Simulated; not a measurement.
Species: Rf4+. Configuration: [Rn] 5f14 (the NIST ground configuration).

Method: Dirac Kohn-Sham, PBEsol, spin-unpolarised, spherical densities, point nucleus; computed with a radial shooting solver on a logarithmic mesh with Libxc functionals.

Energy parts (eV):
| part | energy |
|---|---|
| total | -1054909.18 |
| kinetic | 1415494.57 |
| electron-nucleus | -2835423.76 |
| Hartree | 381258.66 |
| exchange-correlation | -16238.65 |

Orbitals (lengths in bohr, moments of r in powers of bohr):
orbital  occ.  eigenvalue (eV)      <r>
1s1/2       2        -157775.2  0.01119
2s1/2       2        -30983.75  0.04610
2p1/2       2        -29963.23  0.03660
2p3/2       4        -22756.42  0.04864
3s1/2       2        -8141.425   0.1211
3p1/2       2        -7683.620   0.1130
3p3/2       4        -5970.218   0.1345
3d3/2       4        -5293.663   0.1151
3d5/2       6        -4976.354   0.1211
4s1/2       2        -2245.890   0.2607
4p1/2       2        -2033.754   0.2575
4p3/2       4        -1560.386   0.2978
4d3/2       4        -1239.162   0.2904
4d5/2       6        -1157.537   0.3017
4f5/2       6        -734.2070   0.2827
4f7/2       8        -711.0124   0.2880
5s1/2       2        -561.4898   0.5248
5p1/2       2        -472.2916   0.5387
5p3/2       4        -345.1688   0.6224
5d3/2       4        -218.1492   0.6733
5d5/2       6        -199.6614   0.7010
5f5/2       6         -57.4335   0.9198
5f7/2       8         -54.4199   0.9467
6s1/2       2        -115.8435    1.137
6p1/2       2         -88.0679    1.247
6p3/2       4         -66.7851    1.490
6d3/2       0         -36.8871    1.973
6d5/2       0         -35.1918    2.062
7s1/2       0         -35.8759    2.579
7p1/2       0         -28.9158    2.922
7p3/2       0         -24.9257    3.332

The highest occupied level is 5f7/2 at -54.420 eV. The density falls to 0.001 e/bohr^3 at r = 3.06 bohr. Summed over all electrons, <r^2> = 42.75 bohr^2, which gives a Langevin (diamagnetic) susceptibility term of -33.9 x 10^-6 cm^3/mol.

The calculation behind this took 0.23 s of wall time on one thread (processor not recorded).
